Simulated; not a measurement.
Reactions of C$_{3}$H$_{5}$F$_{3}$O (`CCOC(F)(F)F`).

Computed with an electronic-structure code on PBE0-D4/def2-TZVP structures; ΔE is electronic, products minus reactants. CCSD(T)/CBS adds triple-zeta CCSD(T) − MP2 to the extrapolated MP2 energy (def2 sets, frozen cores). This one scheme is used for every species. Functionals use def2-TZVPP. For Ge outer-core shells are correlated without core-valence functions, which leaves a few kJ/mol of doubt a bond. Scalar relativity is left out up to krypton. Each species was taken in one conformer, which may not be the lowest.

| reaction | ωB97X-V (kJ/mol) | B2PLYP (kJ/mol) | CCSD(T)/CBS(def2) (kJ/mol) |
| --- | --- | --- | --- |
| `CCOC(F)(F)F` + ethylene → `C=CCOC(F)(F)F` + CH₄ | -7 | -6 | -7 |
| `CCOC(F)(F)F` + `OBF` → `FBOC(F)(F)F` + ethanol | 39 | 39 | 39 |
| `CCOC(F)(F)F` + H₂O → ethanol + `OC(F)(F)F` | 15 | 13 | 20 |
| `CCOC(F)(F)F` → `COC(F)C(F)F` | 87 | 85 | 86 |
| `CCOC(F)(F)F` + `C[O][GeH]([OH])[O]C` → `CC[O][GeH]([O]C)[O]C` + `OC(F)(F)F` | 18 | 17 | 17 |

Largest T1 diagnostic: 0.013, for `OBF`.

Wall-clock times of runs on species here: PBE0-D4/def2-TZVP vibrational analysis (9 runs), 0.8 s to 2.2 min each. They ran on 2 to 8 threads of various AMD EPYC, Arm Neoverse and Intel Xeon processors (where recorded), plus one NVIDIA H100 GPU for one of the runs. Some shared hosts and GPUs; development build.
